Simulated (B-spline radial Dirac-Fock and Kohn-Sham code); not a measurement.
# X-ray lines that fill the 3p3/2 vacancy in Db

System: the free dubnium atom, [Rn] 5f14 6d3 7s2 (predicted ground configuration).

Input of the calculation (task.json; shells as n, l, electrons):

```json
{"items": [{
  "Z": 105,
  "q": 0,
  "cfg": [[1, 0, 2], [2, 0, 2], [2, 1, 6], [3, 0, 2], [3, 1, 6], [3, 2, 10], [4, 0, 2], [4, 1, 6], [4, 2, 10], [4, 3, 14], [5, 0, 2], [5, 1, 6], [5, 2, 10], [5, 3, 14], [6, 0, 2], [6, 1, 6], [6, 2, 3], [7, 0, 2]],
  "A": 268,
  "rrms": 5.9599,
  "do": ["binding", "quiet", "decay"],
  "holes": ["K", "L1", "L2", "L3", "M1", "M2", "M3", "M4", "M5", "N1", "N2", "N3", "N4", "N5", "N6", "N7"]
}]}
```

Command: `python xray_run.py task.json out`

Model: a relativistic independent-particle model: LDA orbitals of the hole state, radiative multipoles to third order, Auger rates from the Coulomb interaction with a continuum orbital, Dirac-Fock energies. Program: a radial B-spline solver.

```
 line  multipole  energy (eV)  width (meV)  share (%)
M3-M4         E1        713.4        0.212     0.0682
M3-M5         E1       1040.3         6.44       2.08
M3-N1         E1       3838.1         51.0       16.4
M3-N2         E2       4059.3        0.199     0.0643
M3-N3         E2       4560.6        0.175     0.0564
M3-N4         E1       4903.9         22.3       7.17
M3-N5         E1       4990.1          160       51.6
M3-N6         E2       5443.1        0.535      0.173
M3-N7         E2       5467.0         3.20       1.03
M3-O1         E1       5620.4         13.9       4.49
M3-O2         E2       5715.8       0.0500     0.0161
M3-O3         E2       5848.8       0.0546     0.0176
M3-O4         E1       5989.2         5.60       1.81
M3-O5         E1       6008.9         41.6       13.4
M3-P1         E1       6106.1         2.95      0.951
M3-O6         E2       6169.8       0.0556     0.0179
M3-O7         E2       6173.1        0.337      0.109
M3-Q1         E1       6191.9        0.364      0.117
M3-P4         E1       6193.6        0.137     0.0441
M3-P5         E1       6194.4        0.939      0.303
```

The listed lines hold 100.0 % of the radiative rate. The radiative width is 0.310 eV in the length form and 0.309 eV in the velocity form; the two differ because the transition energies are not eigenvalue differences of the potential that gave the orbitals.
